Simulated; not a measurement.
Geometry (Å), basis def2-TZVPD:
```xyz
3

N     -0.00019     0.02806    -0.31965
O      1.09766    -0.02348     0.13820
O     -1.09749    -0.00108     0.14149
```

Output of a run of the program:

```
Functional definition: B2GP-PLYP
integrals: 0.08 GiB planned
747 factors; integrals over basis functions are off by at most 6.5e-4 eV
mean field: 0.44 GiB planned
mean field evaluation 1: about -5568.2773 eV, gradient 2.7e1 eV
mean field evaluation 2: about -5568.3916 eV, gradient 2.7e1 eV
mean field evaluation 4: about -5570.6111 eV, gradient 1.9e0 eV
mean field evaluation 8: about -5570.6369 eV, gradient 2.1e-1 eV
mean field evaluation 16: about -5570.6375 eV, gradient 2.1e-3 eV
mean field evaluation 32: about -5570.6294 eV, gradient 4.7e-1 eV
mean field -5570.63747903 eV, -204.7171514408 hartree, gradient 2.5e-6 eV, S^2 0.761781; 2 other end points of the search recorded, 0 dependent functions left out
3 core orbitals not correlated
reference -5570.63758094 eV, -204.7171551857 hartree; 9, 8 occupied and 105, 106 virtual orbitals, 747 factors
second order -21.43088676 eV of doubles, -0.00000000 eV of singles
Total energy: -5578.35270017 eV, -205.0006805880 hartree
```

Question: Write an input that produces this run.

Answer: One answer among several that fit: 
Input:
```yaml
crystal:
  periodic: [false, false, false]
  atoms:
    - {symbol: N, position_ang: [-0.00019178, 0.02806202, -0.31964963]}
    - {symbol: O, position_ang: [1.09765687, -0.02347822, 0.13820486]}
    - {symbol: O, position_ang: [-1.09748907, -0.00107604, 0.14148857]}
basis:
  gaussian:
    orbitals: def2-TZVPD
hamiltonian:
  xc: {name: B2GP-PLYP}
magnetization: {spin_polarized: true, initial_magnetization: 1}
correlation: {electrons: outside_noble_gas}
```
